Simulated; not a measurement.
These are the eigenvalues of the occupied orbitals of an atom or ion with whole-number occupations (hartree). All-electron calculation, scalar-relativistic Kohn-Sham, PBE, spin-unpolarised, spherical densities, point nucleus. Program: a radial shooting solver on a logarithmic mesh with Libxc functionals.

orbital  eigenvalue
1s        -3836.940
2s        -710.0083
2p        -598.8746
3s        -180.5731
3p        -149.3666
3d        -120.5147
4s        -48.73466
4p        -38.52262
4d        -27.64280
4f        -15.88561
5s        -14.64012
5p        -11.53887
5d         -8.09198

Which element is it, and in what charge state? The configuration may be excited.

Answer. Z = 88, radium, charge +11: Ra11+ in [Xe] 4f14 5d9. The list shows which subshells hold electrons but not how many an open one holds; the 1s level, -3836.9 hartree, gives Z - s = 87.6 by -(Z - s)^2/2, which with screening and relativity narrows Z to a few neighbours, and the depths of the outer levels then fix element, charge and occupations together.

Timing: the run behind this took 0.17 s of wall time on one thread (processor not recorded).
